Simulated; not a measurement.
Ionisation of neutral actinium, [Rn] 6d1 7s2, to [Rn] 7s2 as the strength of local exchange is varied. All-electron calculation, Dirac Kohn-Sham, Slater X-alpha exchange (alpha = 2/3 is LDA exchange), no correlation, spin-unpolarised, spherical densities, point nucleus; open shells are shared between the two j in proportion to 2j + 1. Program: a radial shooting solver on a logarithmic mesh with Libxc functionals.

alpha  E(Ac) (hartree)  exchange (hartree)  IE (eV)  -e of the level emptied (eV)  <r> of it (bohr)
0.589      -25713.7284           -377.2249    3.734                 0.955 (6d5/2)             4.028
0.596      -25718.2120           -381.7747    3.781                 0.988 (6d5/2)             4.006
0.667      -25763.7321           -428.0103    4.265                 1.347 (6d5/2)             3.808
0.673      -25767.5825           -431.9249    4.307                 1.379 (6d5/2)             3.793
0.803      -25851.1500           -517.0224    5.265                 2.128 (6d5/2)             3.514
0.804      -25851.7939           -517.6790    5.272                 2.134 (6d5/2)             3.512
0.811      -25856.3014           -522.2767    5.326                 2.177 (6d5/2)             3.499
0.822      -25863.3863           -529.5047    5.412                 2.246 (6d5/2)             3.479

NIST Atomic Spectra Database: 5.380 eV (measured). The Delta-SCF value meets it near alpha = 0.82. Spin polarisation and multiplet splitting are left out, so open shells lie too high by an amount that depends on their filling. Sharing an open shell by 2j + 1 raises it above the true ground level by a part of the spin-orbit splitting, which enters the differences from NIST.

Beside tabulated values, note that spin-unpolarised runs miss the spin-polarisation part of the exchange energy of open shells.

Timing: 16 timed runs behind this needed 0.24 to 0.26 s of wall time each (median 0.25 s), on one thread (processor not recorded).
